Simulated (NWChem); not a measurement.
|  | SMILES | formula | geometry optimised at |
|---|---|---|---|
| A | [F][Ba][SH] | BaHSF | PBE0/def2-SVP |
| B | C=C(Br)I | C2H2BrI | PBE0/def2-SVP |
| C | [In]([Cl])([Cl])[NH]C | CH4Cl2InN | PBE0/def2-SVP |
| D | [F][Hf](=[S])[Cl] | HfSClF | PBE0/def2-SVP |

Question: Rank by dipole moment, lowest first, as NWChem gives it at HCTH/407/def2-SVP; def2 core potentials past Kr. Flexible species stand in one conformer each, which need not be the lowest.

Answer: B (0.90 D), C (3.12 D), D (4.56 D), A (7.90 D)
